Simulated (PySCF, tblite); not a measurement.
Rigid-rotor lines calculated for a species of formula C5H7FN2Si2 (commonest isotopes; PBE0/pcSseg-1 in PySCF (dipole) on a GFN2-xTB geometry, gas phase), labelled J(Ka,Kc):

```tsv
transition	MHz
1(1,1) ← 0(0,0)	1570.7
1(0,1) ← 0(0,0)	1342.8
2(1,1) ← 1(1,0)	2986.0
2(1,2) ← 1(1,1)	2385.2
2(0,2) ← 1(0,1)	2523.9
```

(1) Find the rotational constants.

(2) What moments of inertia, asymmetry and inertial defect follow?

(3) Which dipole components do these lines need?

(4) Predict further lines from these constants: 3(1,2) ← 3(1,3); 2(0,2) ← 1(1,1); 3(1,3) ← 2(0,2); 3(0,3) ← 2(1,2); 3(1,3) ← 2(1,2); 3(2,1) ← 3(1,2); 3(2,2) ← 2(1,2); 3(2,2) ← 3(1,3).

(5) Which structure gave them?

Results:

(1) 1(0,1) ← 0(0,0) is B + C, 2(1,1) ← 1(1,0) is 3B + C and 2(1,2) ← 1(1,1) is B + 3C, so B − C is half the difference of the last two, 300.4 MHz. 1(1,1) ← 0(0,0) is A + C. A = 1049.5, B = 821.6, C = 521.2 MHz.

(2) I = 505379 MHz·u·Å² over each constant: Ia = 481.54, Ib = 615.12, Ic = 969.64 u·Å²; κ = (2B − A − C)/(A − C) = 0.137 (asymmetric top); Δ = Ic − Ia − Ib = -127.01 u·Å².

(3) μa and μb (a-type: ΔKa even, ΔKc odd; b-type: both odd). The calculation gives |μa| = 0.59 D, |μb| = 0.49 D, |μc| = 3.25 D.

(4) 
```json
{"transition": "3(2,1) ← 3(1,2)", "MHz": "1013", "type": "b", "branch": "Q"}
{"transition": "3(1,2) ← 3(1,3)", "MHz": "1738", "type": "a", "branch": "Q"}
{"transition": "3(2,2) ← 3(1,3)", "MHz": "2120", "type": "b", "branch": "Q"}
{"transition": "2(0,2) ← 1(1,1)", "MHz": "2296", "type": "b", "branch": "R"}
{"transition": "3(0,3) ← 2(1,2)", "MHz": "3469", "type": "b", "branch": "R"}
{"transition": "3(1,3) ← 2(1,2)", "MHz": "3493", "type": "a", "branch": "R"}
{"transition": "3(1,3) ← 2(0,2)", "MHz": "3583", "type": "b", "branch": "R"}
{"transition": "3(2,2) ← 2(1,2)", "MHz": "5613", "type": "c", "branch": "R"}
```

(5) `F[SiH2]/C(=C(/[SiH3])C#N)CC#N`, point group C1. Three constants can't fix a structure by themselves; this is the one that was computed:
```
atom  x, y, z in Å
N1    -0.983   -2.912    0.903
C2    -0.785   -2.146    0.079
C3    -0.529   -1.145   -0.928
C4    -0.424    0.199   -0.248
Si5   -1.980    1.280   -0.158
F6    -3.008    0.588   -1.194
C7     0.736    0.579    0.320
Si8    2.367   -0.410    0.351
C9     0.794    1.820    0.973
N10    0.886    2.828    1.516
H11   -1.356   -1.157   -1.642
H12    0.399   -1.404   -1.446
H13   -1.731    2.602   -0.702
H14   -2.621    1.201    1.141
H15    2.818   -0.514   -1.042
H16    2.080   -1.730    0.909
H17    3.329    0.333    1.156
```

The values belong to one conformer (point group C1) with, in the numbering `[N:1]#[C:2][CH2:3]/[C:4]([SiH2:5][F:6])=[C:7](\[SiH3:8])[C:9]#[N:10]`, C2–C3–C4–Si5 -95°, C3–C4–Si5–F6 -13°. Its GFN2-xTB frequencies are all real (lowest 33 cm⁻¹). No vibrational averaging or centrifugal distortion is included, and the geometry carries the error of its method. A rigid rotor knows nothing of internal rotation, which can split or shift real lines. Quadrupole hyperfine structure (14N) is left out.

Wall times with 17 atoms in the input: PBE0/pcSseg-1 NMR shielding in PySCF, 79 s, on one thread of Arm Neoverse N1. The hosts were shared with other jobs, which can slow a run.
